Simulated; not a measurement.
All-electron atom: Rn+ in [Xe] 4f14 5d9.5 6s2 6p5 7p0.5 (fractional occupations, a model configuration). Method: scalar-relativistic Kohn-Sham, r2SCAN, spin-polarised, spherical densities, finite nucleus; open shells are filled with parallel spins first (spin-orbit coupling, left out, can overturn this in heavy ions); meta-GGA in the generalised Kohn-Sham scheme; Fermi nuclear charge, rms radius 5.6915 fm; computed with a radial shooting solver on a logarithmic mesh with Libxc functionals.

Radial electron density D(r) = 4 pi r^2 rho(r):

| r (bohr) | D(r) (e/bohr) | spin D(r) |
|---|---|---|
| 0.0008085 | 11.58 | -0.0000130 |
| 0.001131 | 18.52 | -0.0000191 |
| 0.001571 | 28.62 | -0.0000250 |
| 0.002198 | 43.30 | -0.0000240 |
| 0.003051 | 62.18 | 0.00000490 |
| 0.004269 | 84.85 | 0.000124 |
| 0.005927 | 106.2 | 0.000479 |
| 0.008294 | 120.1 | 0.00145 |
| 0.01151 | 120.0 | 0.00365 |
| 0.01611 | 110.2 | 0.00816 |
| 0.02236 | 110.4 | 0.0151 |
| 0.0313 | 137.0 | 0.0231 |
| 0.04344 | 164.5 | 0.0301 |
| 0.06031 | 151.0 | 0.0469 |
| 0.08439 | 130.0 | 0.0906 |
| 0.1172 | 153.5 | 0.0966 |
| 0.1639 | 134.4 | 0.00543 |
| 0.2276 | 91.27 | 0.0926 |
| 0.3185 | 108.6 | 0.229 |
| 0.4421 | 75.94 | 0.00750 |
| 0.6186 | 36.05 | 0.320 |
| 0.8588 | 27.45 | 0.676 |
| 1.202 | 13.90 | 0.522 |
| 1.668 | 6.887 | 0.684 |
| 2.334 | 3.619 | 0.555 |
| 3.24 | 1.020 | 0.176 |
| 4.498 | 0.1803 | 0.0907 |
| 6.295 | 0.1081 | 0.106 |
| 8.738 | 0.04317 | 0.0432 |
| 12.23 | 0.003763 | 0.00376 |

D(r) has 4 maxima, at r = 0.00973, 0.0463, 0.129, 0.326 bohr, and minima at 0.0192, 0.0824, 0.231 bohr, inside which lie 1.86, 10.91, 29.98 electrons.

The run behind this needed 0.32 s on one thread (processor not recorded).
